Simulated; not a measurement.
Program: an electronic-structure code.

Input:

```yaml
crystal:
  lattice:
    - [7.14, 0.0, 0.0]
    - [-3.57, 6.183421, 0.0]
    - [0.0, 0.0, 15.9]
  atoms:
    - { symbol: Pt, position: [0.00514413, 0.00046724, 0.14044137] }
    - { symbol: S, position: [0.33634938, 0.16606299, 0.21863939] }
    - { symbol: S, position: [0.17247975, 0.33542137, 0.06406253] }
    - { symbol: Pt, position: [0.0048257, 0.50028714, 0.14188561] }
    - { symbol: S, position: [0.33810008, 0.66693495, 0.21926037] }
    - { symbol: S, position: [0.17245587, 0.83282056, 0.06408059] }
    - { symbol: Pt, position: [0.50473165, 0.00026589, 0.14192744] }
    - { symbol: S, position: [0.83903412, 0.16574741, 0.21830469] }
    - { symbol: S, position: [0.67134419, 0.33356301, 0.06466184] }
    - { symbol: Pt, position: [0.50474231, 0.50024536, 0.14192698] }
    - { symbol: S, position: [0.83905922, 0.66905404, 0.21832686] }
    - { symbol: S, position: [0.66983633, 0.83280582, 0.06395745] }
    - { symbol: C, position: [0.75160659, 0.37258243, 0.38608516] }
    - { symbol: O, position: [0.89729747, 0.44498378, 0.42964752] }
basis:
  ecutwfc: 420.0
kpoints:
  mp_grid: { grid: [2, 2, 1] }
hamiltonian:
  xc: pbe
  dispersion: d3bj
scf:
  occupations: { method: gaussian, width: 0.05 }
  lower_state_search: "off"
  max_iter: 80
neb:
  images: 5
  f_tol: 0.05
  initial_path: idpp
  max_iterations: 8
  final_atoms:
    - { symbol: O, position: [0.65405478, 0.50598047, 0.36453742] }
    - { symbol: C, position: [0.84062972, 0.40661979, 0.23874182] }
    - { symbol: S, position: [0.65679202, 0.85053603, 0.07237637] }
    - { symbol: S, position: [0.78208198, 0.58000915, 0.28577444] }
    - { symbol: Pt, position: [0.50507877, 0.50743261, 0.14586795] }
    - { symbol: S, position: [0.65709589, 0.32639087, 0.0688662] }
    - { symbol: S, position: [0.7668406, 0.1413842, 0.25271593] }
    - { symbol: Pt, position: [0.4706974, -0.00321941, 0.15043232] }
    - { symbol: S, position: [0.13124617, 0.84102872, 0.07956804] }
    - { symbol: S, position: [0.32423864, 0.65710823, 0.22173438] }
    - { symbol: Pt, position: [0.01433005, 0.48312925, 0.13215257] }
    - { symbol: S, position: [0.2171926, 0.38051855, 0.04626652] }
    - { symbol: S, position: [0.30825482, 0.17810012, 0.22073755] }
    - { symbol: Pt, position: [0.0048001, 0.06164843, 0.13217816] }
  order_check: true
```

Launched with:

```bash
$ dft run input.yaml --threads 2 --pin off --max-ram 5120MiB --backend cpu --events-out ev --progress --plain --runs-dir out
```

Does this input run?

The input was rejected before any iteration.

```
Error: 10 input errors — fix all and re-run
  1. invalid value for `neb.final_atoms`: atom 0 is O but atom 0 of crystal.atoms is Pt — the final endpoint must list the same atoms in the same order
  2. invalid value for `neb.final_atoms`: atom 1 is C but atom 1 of crystal.atoms is S — the final endpoint must list the same atoms in the same order
  3. invalid value for `neb.final_atoms`: atom 3 is S but atom 3 of crystal.atoms is Pt — the final endpoint must list the same atoms in the same order
  4. invalid value for `neb.final_atoms`: atom 4 is Pt but atom 4 of crystal.atoms is S — the final endpoint must list the same atoms in the same order
  5. invalid value for `neb.final_atoms`: atom 6 is S but atom 6 of crystal.atoms is Pt — the final endpoint must list the same atoms in the same order
  6. invalid value for `neb.final_atoms`: atom 7 is Pt but atom 7 of crystal.atoms is S — the final endpoint must list the same atoms in the same order
  7. invalid value for `neb.final_atoms`: atom 9 is S but atom 9 of crystal.atoms is Pt — the final endpoint must list the same atoms in the same order
  8. invalid value for `neb.final_atoms`: atom 10 is Pt but atom 10 of crystal.atoms is S — the final endpoint must list the same atoms in the same order
  9. invalid value for `neb.final_atoms`: atom 12 is S but atom 12 of crystal.atoms is C — the final endpoint must list the same atoms in the same order
 10. invalid value for `neb.final_atoms`: atom 13 is Pt but atom 13 of crystal.atoms is O — the final endpoint must list the same atoms in the same order
```

The PBE-D3(BJ) path search behind this (14 atoms in its input) lasted 0.01 s of wall time on 2 threads of Arm Neoverse V2. The host was shared, and the program was a development build.
